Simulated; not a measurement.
The gradient vanishes at this geometry of BaH2.

```xyz
3

Ba     0.0000     0.0000    -0.7960
H      1.9340     0.0000     0.3980
H     -1.9340     0.0000     0.3980
```
Charge 0, spin multiplicity 1.

Problem. Is this stationary point a minimum or a saddle point for MP2/def2-TZVP with def2 ECPs, restricted, no frozen orbitals? Give the evidence from the Hessian.

Solution. Minimum. Vibrational wavenumbers (cm⁻¹): 362, 1078, 1153.
